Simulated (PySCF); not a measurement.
C2H9BClN, singlet, geometry from GFN2-xTB; CAMB3LYP/6-31+G*, polarisability in PySCF.

Here is a job for PySCF.
```python
from pyscf import gto, scf, dft
from pyscf.prop import polarizability

mol = gto.M(
    atom='''
B     0.911882    0.474764    0.625510
H     0.752248    0.897975    1.722250
H     2.040067    0.274433    0.318112
Cl    0.087798    1.552986   -0.609117
C     0.256078   -1.566883   -0.789023
N     0.119738   -0.951969    0.532564
C    -1.291461   -0.817589    0.898295
H    -0.281642   -2.515260   -0.839374
H    -0.147049   -0.874243   -1.526599
H     1.308151   -1.731950   -1.008966
H     0.580473   -1.546368    1.219088
H    -1.809677   -1.775409    0.826677
H    -1.748816   -0.098692    0.219844
H    -1.371595   -0.434458    1.912824
''',
    basis='6-31+g*',
    charge=0,
    spin=0,
    verbose=4,
)

mf = dft.RKS(mol)
mf.xc = 'camb3lyp'
mf.kernel()
alpha = mf.Polarizability().polarizability()[2, 2]
print('alpha_zz =', alpha)
```

Question: Predict the main parts of the log of this PySCF run.

Answer: 
```
site-packages/pyscf/prop/efg/rhf.py:45: UserWarning: Module EFG is under testing
  warnings.warn('Module EFG is under testing')
site-packages/pyscf/prop/efg/dhf.py:30: UserWarning: Module EFG is under testing
  warnings.warn('Module EFG is under testing')
site-packages/pyscf/prop/zfs/uhf.py:40: UserWarning: Module ZFS is under testing
  warnings.warn('Module ZFS is under testing')
site-packages/pyscf/prop/gtensor/uhf.py:43: UserWarning: Module g-tensor is under testing
  warnings.warn('Module g-tensor is under testing')
site-packages/pyscf/prop/gtensor/uks.py:41: UserWarning: Module g-tensor is under testing
  warnings.warn('Module g-tensor is under testing')
site-packages/pyscf/prop/hfc/uks.py:35: UserWarning: Module HFC is under testing
  warnings.warn('Module HFC is under testing')
site-packages/pyscf/prop/magnetizability/rhf.py:39: UserWarning: Module magnetizability is under testing
  warnings.warn('Module magnetizability is under testing')
site-packages/pyscf/prop/magnetizability/uhf.py:37: UserWarning: Module magnetizability is under testing
  warnings.warn('Module magnetizability is under testing')
site-packages/pyscf/prop/magnetizability/rks.py:37: UserWarning: Module magnetizability is under testing
  warnings.warn('Module magnetizability is under testing')
site-packages/pyscf/prop/magnetizability/uks.py:39: UserWarning: Module magnetizability is under testing
  warnings.warn('Module magnetizability is under testing')
site-packages/pyscf/prop/polarizability/uhf.py:34: UserWarning: Module polarizability is under testing
  warnings.warn('Module polarizability is under testing')
site-packages/pyscf/prop/polarizability/rks.py:29: UserWarning: Module polarizability is under testing
  warnings.warn('Module polarizability is under testing')
site-packages/pyscf/prop/polarizability/uks.py:29: UserWarning: Module polarizability is under testing
  warnings.warn('Module polarizability is under testing')
PySCF version 2.14.0

[INPUT] verbose = 4
[INPUT] num. atoms = 14
[INPUT] num. electrons = 50
[INPUT] charge = 0
[INPUT] spin (= nelec alpha-beta = 2S) = 0
[INPUT] symmetry False subgroup None
[INPUT] Mole.unit = angstrom
[INPUT] Symbol           X                Y                Z      unit          X                Y                Z       unit  Magmom
[INPUT]  1 B      0.911882000000   0.474764000000   0.625510000000 AA    1.723207237921   0.897173933803   1.182042588177 Bohr   0.0
[INPUT]  2 H      0.752248000000   0.897975000000   1.722250000000 AA    1.421542697752   1.696926816706   3.254580818032 Bohr   0.0
[INPUT]  3 H      2.040067000000   0.274433000000   0.318112000000 AA    3.855167905763   0.518603209543   0.601144556938 Bohr   0.0
[INPUT]  4 Cl     0.087798000000   1.552986000000  -0.609117000000 AA    0.165914174285   2.934718215284  -1.151064307817 Bohr   0.0
[INPUT]  5 C      0.256078000000  -1.566883000000  -0.789023000000 AA    0.483917286526  -2.960979739237  -1.491037375983 Bohr   0.0
[INPUT]  6 N      0.119738000000  -0.951969000000   0.532564000000 AA    0.226272026703  -1.798960689076   1.006400103803 Bohr   0.0
[INPUT]  7 C     -1.291461000000  -0.817589000000   0.898295000000 AA   -2.440507590557  -1.545019292457   1.697531529066 Bohr   0.0
[INPUT]  8 H     -0.281642000000  -2.515260000000  -0.839374000000 AA   -0.532226245175  -4.753152532074  -1.586186976081 Bohr   0.0
[INPUT]  9 H     -0.147049000000  -0.874243000000  -1.526599000000 AA   -0.277882336891  -1.652079836318  -2.884854012035 Bohr   0.0
[INPUT] 10 H      1.308151000000  -1.731950000000  -1.008966000000 AA    2.472047119576  -3.272911161440  -1.906669408998 Bohr   0.0
[INPUT] 11 H      0.580473000000  -1.546368000000   1.219088000000 AA    1.096934992705  -2.922212007791   2.303742441744 Bohr   0.0
[INPUT] 12 H     -1.809677000000  -1.775409000000   0.826677000000 AA   -3.419793903925  -3.355036769088   1.562193123477 Bohr   0.0
[INPUT] 13 H     -1.748816000000  -0.098692000000   0.219844000000 AA   -3.304783282257  -0.186500850686   0.415444950129 Bohr   0.0
[INPUT] 14 H     -1.371595000000  -0.434458000000   1.912824000000 AA   -2.591938903823  -0.821006632626   3.614713484495 Bohr   0.0

nuclear repulsion = 236.788327633027
number of shells = 60
number of NR pGTOs = 215
number of NR cGTOs = 112
basis = 6-31+g*
ecp = {}

******** <class 'pyscf.dft.rks.RKS'> ********
method = RKS
initial guess = minao
damping factor = 0
level_shift factor = 0
DIIS = <class 'pyscf.scf.diis.CDIIS'>
diis_start_cycle = 1
diis_space = 8
diis_damp = 0
SCF conv_tol = 1e-09
SCF conv_tol_grad = None
SCF max_cycles = 50
direct_scf = True
direct_scf_tol = 1e-13
XC library pyscf.dft.libxc version 7.1.2
    S. Lehtola, C. Steigemann, M. J. T. Oliveira, and M. A. L. Marques,  SoftwareX 7, 1–5 (2018)
XC functionals = camb3lyp
    T. Yanai, D. P. Tew, and N. C. Handy,  Chem. Phys. Lett. 393, 51 (2004)
radial grids:
    Treutler-Ahlrichs [JCP 102, 346 (1995); DOI:10.1063/1.469408] (M4) radial grids

becke partition: Becke, JCP 88, 2547 (1988); DOI:10.1063/1.454033
pruning grids: <function nwchem_prune>
grids dens level: 3
symmetrized grids: False
atomic radii adjust function: <function treutler_atomic_radii_adjust>
small_rho_cutoff = 0
Set gradient conv threshold to 3.16228e-05
Initial guess from minao.
tot grids = 163336
init E= -621.828530725994
  HOMO = -0.339041752358655  LUMO = 0.00704692635338899  gap/eV = 9.41755
cycle= 1 E= -621.341544783643  delta_E= 0.487  |g|= 0.326  |ddm|= 3.07
  HOMO = -0.256612450552439  LUMO = -0.00728885046082839  gap/eV = 6.78444
cycle= 2 E= -621.363820214064  delta_E= -0.0223  |g|= 0.243  |ddm|= 1.28
  HOMO = -0.306567794909003  LUMO = 0.00760126266828509  gap/eV = 8.54898
cycle= 3 E= -621.377815678881  delta_E= -0.014  |g|= 0.054  |ddm|= 0.452
  HOMO = -0.313851999484229  LUMO = 0.00924269594113936  gap/eV = 8.79185
cycle= 4 E= -621.378373828006  delta_E= -0.000558  |g|= 0.0199  |ddm|= 0.0654
  HOMO = -0.310899845338601  LUMO = 0.00963990352757804  gap/eV = 8.72233
cycle= 5 E= -621.378467412592  delta_E= -9.36e-05  |g|= 0.00294  |ddm|= 0.0266
  HOMO = -0.311145308011032  LUMO = 0.0095098550136461  gap/eV = 8.72547
cycle= 6 E= -621.378470043887  delta_E= -2.63e-06  |g|= 0.000537  |ddm|= 0.00719
  HOMO = -0.311098170692829  LUMO = 0.00950197222030846  gap/eV = 8.72397
cycle= 7 E= -621.378470159295  delta_E= -1.15e-07  |g|= 0.000157  |ddm|= 0.00171
  HOMO = -0.311087762961046  LUMO = 0.00950589740848029  gap/eV = 8.72380
cycle= 8 E= -621.378470167495  delta_E= -8.2e-09  |g|= 4.88e-05  |ddm|= 0.000554
  HOMO = -0.311092119585606  LUMO = 0.00950628415722887  gap/eV = 8.72393
cycle= 9 E= -621.378470168401  delta_E= -9.06e-10  |g|= 5.95e-06  |ddm|= 0.000139
  HOMO = -0.311092581533412  LUMO = 0.00950637703615742  gap/eV = 8.72394
Extra cycle  E= -621.37847016842  delta_E= -1.89e-11  |g|= 3.46e-06  |ddm|= 2.64e-05
converged SCF energy = -621.37847016842
Isotropic polarizability 57.0452615024
Polarizability anisotropy 4.82761705418
alpha_zz = 55.90720354883014
```
